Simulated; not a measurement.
Charge is removed step by step from the 6p down level of neutral roentgenium, starting from [Hg] 5f14 6p(up 3, down 3) 6d10 7s1. Method: scalar-relativistic Kohn-Sham, BLYP, spin-polarised, spherical densities, finite nucleus; open shells are filled with parallel spins first (spin-orbit coupling, left out, can overturn this in heavy ions); Fermi nuclear charge, rms radius 6.05 fm (estimated from 0.836 A^(1/3) + 0.57 fm); computed with a radial shooting solver on a logarithmic mesh with Libxc functionals. At the starting occupation the eigenvalue is -55.956 eV. Estimate the energy to remove one whole electron from this level, the eigenvalue at the end, and how far E(n) bends from a straight line.

Answer. Delta-SCF 61.561 eV; final eigenvalue -67.707 eV; the deviation from the straight line is -1.470 eV at 0.5 electron removed, the largest on the grid computed. Slater's transition state (half an electron removed) gives 61.601 eV. Integrating minus the eigenvalue over the occupation (Janak's theorem) gives 61.678 eV. In this scalar-relativistic scheme the density is built from large components alone, so the theorem holds only approximately. The mean slope of the eigenvalue, de/dn, is 11.8 eV per electron.

Time and hardware: 11 timed runs behind this took 0.34 to 0.36 s of wall time each (median 0.34 s), on one thread (processor not recorded).
